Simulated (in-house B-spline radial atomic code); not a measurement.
Inner levels of berkelium as electrons are removed. A shift is the extra binding of the orbital against the neutral atom ([Rn] 5f5/2(6) 5f7/2(3) 7s2). The density at the nucleus is averaged over the nuclear charge. Computed with a radial B-spline atomic code at the basis-set limit: Dirac-Hartree-Fock, jj configuration that fills j = l - 1/2 first, finite nuclei.

A number in brackets counts the electrons of a j subshell.

```json
{"ion": "Bk", "configuration": "[Rn] 5f5/2(6) 5f7/2(3) 7s2", "shift of 4d5/2 (eV)": "0", "shift of 3p3/2 (eV)": "0", "shift of 2p1/2 (eV)": "0", "radius of 4d5/2 (bohr)": "0.33324", "radius of 3p3/2 (bohr)": "0.14658", "radius of 2p1/2 (bohr)": "0.04183", "Σ<r²> (bohr²)": "97.313", "change of density at nucleus (bohr⁻³)": "-"}
{"ion": "Bk+", "configuration": "[Rn] 5f5/2(6) 5f7/2(3) 7s1", "shift of 4d5/2 (eV)": "6.2422", "shift of 3p3/2 (eV)": "6.2422", "shift of 2p1/2 (eV)": "6.2547", "radius of 4d5/2 (bohr)": "0.33324", "radius of 3p3/2 (bohr)": "0.14658", "radius of 2p1/2 (bohr)": "0.04183", "Σ<r²> (bohr²)": "71.415", "change of density at nucleus (bohr⁻³)": "-103.66"}
{"ion": "Bk2+", "configuration": "[Rn] 5f5/2(6) 5f7/2(3)", "shift of 4d5/2 (eV)": "?", "shift of 3p3/2 (eV)": "?", "shift of 2p1/2 (eV)": "?", "radius of 4d5/2 (bohr)": "?", "radius of 3p3/2 (bohr)": "?", "radius of 2p1/2 (bohr)": "?", "Σ<r²> (bohr²)": "?", "change of density at nucleus (bohr⁻³)": "?"}
{"ion": "Bk3+", "configuration": "[Rn] 5f5/2(6) 5f7/2(2)", "shift of 4d5/2 (eV)": "29.461", "shift of 3p3/2 (eV)": "29.467", "shift of 2p1/2 (eV)": "29.2", "radius of 4d5/2 (bohr)": "0.33323", "radius of 3p3/2 (bohr)": "0.14658", "radius of 2p1/2 (bohr)": "0.04183", "Σ<r²> (bohr²)": "49.467", "change of density at nucleus (bohr⁻³)": "-137.63"}
{"ion": "Bk4+", "configuration": "[Rn] 5f5/2(6) 5f7/2(1)", "shift of 4d5/2 (eV)": "47.175", "shift of 3p3/2 (eV)": "47.239", "shift of 2p1/2 (eV)": "46.604", "radius of 4d5/2 (bohr)": "0.3332", "radius of 3p3/2 (bohr)": "0.14658", "radius of 2p1/2 (bohr)": "0.04183", "Σ<r²> (bohr²)": "45.632", "change of density at nucleus (bohr⁻³)": "62.32"}
{"ion": "Bk5+", "configuration": "[Rn] 5f5/2(6)", "shift of 4d5/2 (eV)": "66.472", "shift of 3p3/2 (eV)": "66.659", "shift of 2p1/2 (eV)": "65.604", "radius of 4d5/2 (bohr)": "0.33317", "radius of 3p3/2 (bohr)": "0.14658", "radius of 2p1/2 (bohr)": "0.041831", "Σ<r²> (bohr²)": "42.391", "change of density at nucleus (bohr⁻³)": "295"}
{"ion": "Bk6+", "configuration": "[Rn] 5f5/2(5)", "shift of 4d5/2 (eV)": "87.609", "shift of 3p3/2 (eV)": "88.058", "shift of 2p1/2 (eV)": "86.457", "radius of 4d5/2 (bohr)": "0.33312", "radius of 3p3/2 (bohr)": "0.14658", "radius of 2p1/2 (bohr)": "0.041831", "Σ<r²> (bohr²)": "39.607", "change of density at nucleus (bohr⁻³)": "570.42"}
{"ion": "Bk7+", "configuration": "[Rn] 5f5/2(4)", "shift of 4d5/2 (eV)": "?", "shift of 3p3/2 (eV)": "?", "shift of 2p1/2 (eV)": "?", "radius of 4d5/2 (bohr)": "?", "radius of 3p3/2 (bohr)": "?", "radius of 2p1/2 (bohr)": "?", "Σ<r²> (bohr²)": "?", "change of density at nucleus (bohr⁻³)": "?"}
{"ion": "Bk8+", "configuration": "[Xe] 4f14 5d10 5f5/2(6) 6s2 6p1/2(2) 6p3/2(1)", "shift of 4d5/2 (eV)": "115.98", "shift of 3p3/2 (eV)": "116.4", "shift of 2p1/2 (eV)": "116.4", "radius of 4d5/2 (bohr)": "0.3331", "radius of 3p3/2 (bohr)": "0.14658", "radius of 2p1/2 (bohr)": "0.04183", "Σ<r²> (bohr²)": "32.253", "change of density at nucleus (bohr⁻³)": "884.34"}
{"ion": "Bk9+", "configuration": "[Xe] 4f14 5d10 5f5/2(6) 6s2 6p1/2(2)", "shift of 4d5/2 (eV)": "133.68", "shift of 3p3/2 (eV)": "134.22", "shift of 2p1/2 (eV)": "134.65", "radius of 4d5/2 (bohr)": "0.33307", "radius of 3p3/2 (bohr)": "0.14658", "radius of 2p1/2 (bohr)": "0.04183", "Σ<r²> (bohr²)": "29.315", "change of density at nucleus (bohr⁻³)": "1105.5"}
{"ion": "Bk10+", "configuration": "[Xe] 4f14 5d10 5f5/2(5) 6s2 6p1/2(2)", "shift of 4d5/2 (eV)": "157.95", "shift of 3p3/2 (eV)": "158.9", "shift of 2p1/2 (eV)": "158.87", "radius of 4d5/2 (bohr)": "0.33299", "radius of 3p3/2 (bohr)": "0.14658", "radius of 2p1/2 (bohr)": "0.04183", "Σ<r²> (bohr²)": "27.487", "change of density at nucleus (bohr⁻³)": "1439.39"}
{"ion": "Bk11+", "configuration": "[Xe] 4f14 5d10 5f5/2(4) 6s2 6p1/2(2)", "shift of 4d5/2 (eV)": "183.31", "shift of 3p3/2 (eV)": "184.76", "shift of 2p1/2 (eV)": "184.25", "radius of 4d5/2 (bohr)": "0.33291", "radius of 3p3/2 (bohr)": "0.14658", "radius of 2p1/2 (bohr)": "0.04183", "Σ<r²> (bohr²)": "25.817", "change of density at nucleus (bohr⁻³)": "1796.02"}
{"ion": "Bk12+", "configuration": "[Xe] 4f14 5d10 5f5/2(3) 6s2 6p1/2(2)", "shift of 4d5/2 (eV)": "209.72", "shift of 3p3/2 (eV)": "211.78", "shift of 2p1/2 (eV)": "210.75", "radius of 4d5/2 (bohr)": "0.3328", "radius of 3p3/2 (bohr)": "0.14658", "radius of 2p1/2 (bohr)": "0.041831", "Σ<r²> (bohr²)": "24.278", "change of density at nucleus (bohr⁻³)": "2174.97"}
{"ion": "Bk13+", "configuration": "[Xe] 4f14 5d10 5f5/2(2) 6s2 6p1/2(2)", "shift of 4d5/2 (eV)": "237.14", "shift of 3p3/2 (eV)": "239.9", "shift of 2p1/2 (eV)": "238.34", "radius of 4d5/2 (bohr)": "0.33268", "radius of 3p3/2 (bohr)": "0.14657", "radius of 2p1/2 (bohr)": "0.041831", "Σ<r²> (bohr²)": "22.852", "change of density at nucleus (bohr⁻³)": "2575.23"}
{"ion": "Bk14+", "configuration": "[Xe] 4f14 5d10 5f5/2(2) 6s2 6p1/2(1)", "shift of 4d5/2 (eV)": "259.65", "shift of 3p3/2 (eV)": "262.82", "shift of 2p1/2 (eV)": "261.68", "radius of 4d5/2 (bohr)": "0.3326", "radius of 3p3/2 (bohr)": "0.14657", "radius of 2p1/2 (bohr)": "0.041831", "Σ<r²> (bohr²)": "20.942", "change of density at nucleus (bohr⁻³)": "2455.77"}
{"ion": "Bk15+", "configuration": "[Xe] 4f14 5d10 5f5/2(2) 6s2", "shift of 4d5/2 (eV)": "282.68", "shift of 3p3/2 (eV)": "286.29", "shift of 2p1/2 (eV)": "285.62", "radius of 4d5/2 (bohr)": "0.33251", "radius of 3p3/2 (bohr)": "0.14657", "radius of 2p1/2 (bohr)": "0.041831", "Σ<r²> (bohr²)": "19.115", "change of density at nucleus (bohr⁻³)": "2321.44"}
{"ion": "Bk16+", "configuration": "[Xe] 4f14 5d10 5f5/2(1) 6s2", "shift of 4d5/2 (eV)": "312.37", "shift of 3p3/2 (eV)": "316.92", "shift of 2p1/2 (eV)": "315.72", "radius of 4d5/2 (bohr)": "0.33235", "radius of 3p3/2 (bohr)": "0.14656", "radius of 2p1/2 (bohr)": "0.041831", "Σ<r²> (bohr²)": "17.955", "change of density at nucleus (bohr⁻³)": "2735.32"}
{"ion": "Bk17+", "configuration": "[Xe] 4f14 5d10 6s2", "shift of 4d5/2 (eV)": "?", "shift of 3p3/2 (eV)": "?", "shift of 2p1/2 (eV)": "?", "radius of 4d5/2 (bohr)": "?", "radius of 3p3/2 (bohr)": "?", "radius of 2p1/2 (bohr)": "?", "Σ<r²> (bohr²)": "?", "change of density at nucleus (bohr⁻³)": "?"}
{"ion": "Bk18+", "configuration": "[Xe] 4f14 5d10 6s1", "shift of 4d5/2 (eV)": "368.49", "shift of 3p3/2 (eV)": "374.67", "shift of 2p1/2 (eV)": "373.54", "radius of 4d5/2 (bohr)": "0.33206", "radius of 3p3/2 (bohr)": "0.14655", "radius of 2p1/2 (bohr)": "0.041832", "Σ<r²> (bohr²)": "15.373", "change of density at nucleus (bohr⁻³)": "-40.91"}
```

(1) Fill in the row of Bk2+.

(2) Fill in the row of Bk7+.

(3) Fill in the row of Bk17+.

## Answers

(1) shift of 4d5/2 (eV): 13.632; shift of 3p3/2 (eV): 13.633; shift of 2p1/2 (eV): 13.671; radius of 4d5/2 (bohr): 0.33324; radius of 3p3/2 (bohr): 0.14658; radius of 2p1/2 (bohr): 0.04183; Σ<r²> (bohr²): 54.253; change of density at nucleus (bohr⁻³): -297.34.

(2) shift of 4d5/2 (eV): 110.01; shift of 3p3/2 (eV): 110.81; shift of 2p1/2 (eV): 108.62; radius of 4d5/2 (bohr): 0.33306; radius of 3p3/2 (bohr): 0.14658; radius of 2p1/2 (bohr): 0.041832; Σ<r²> (bohr²): 37.134; change of density at nucleus (bohr⁻³): 871.44.

(3) shift of 4d5/2 (eV): 342.96; shift of 3p3/2 (eV): 348.57; shift of 2p1/2 (eV): 346.83; radius of 4d5/2 (bohr): 0.33217; radius of 3p3/2 (bohr): 0.14656; radius of 2p1/2 (bohr): 0.041832; Σ<r²> (bohr²): 16.865; change of density at nucleus (bohr⁻³): 3169.27.

Time and hardware: 19 timed runs behind this took 1 to 2.5 s of wall time each (median 1.6 s), on one thread (processor not recorded).
